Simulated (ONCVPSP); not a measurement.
Pseudopotential generation for silicon (Si): ONCV, PBEsol, scalar-relativistic.

| Item | Value |
| --- | --- |
| Element | Si |
| Generator | ONCVPSP 4.0.1 |
| Type | optimised norm-conserving Vanderbilt (ONCV) |
| Functional | PBEsol |
| Relativity | scalar-relativistic |
| Frozen core | [Ne] |
| Valence charge | 4 |
| Reference configuration | 3s2 3p2 |
| Partial waves | 3s: rc 1.30 bohr, ncon 5, nbas 9, qcut 4.4 1/bohr, 2 projectors, debl 1.6 Ha; 3p: rc 2.40 bohr, ncon 4, nbas 8, qcut 3.8 1/bohr, 2 projectors, debl 1.5 Ha; d scattering state at 0.41 Ha: rc 2.25 bohr, ncon 3, nbas 7, qcut 4.6 1/bohr, 1 projector |
| Local potential | polynomial inside 1.10 bohr (lpopt 1, dvloc0 -1 Ha) |
| Core correction | Teter function, fcfact 6, rcfact 1.65 |

Question: Does the generator finish with these settings?

Answer: No. ONCVPSP 4.0.1 stopped with "optimize: ERROR ps0norm > uunorm, code will stop": the continuity conditions at rc already need more norm inside rc than the all-electron wave has, so norm conservation cannot be met. It happened in the s channel.

Cost: the ONCVPSP run behind this lasted 0.27 s of wall time on one thread (processor not recorded).
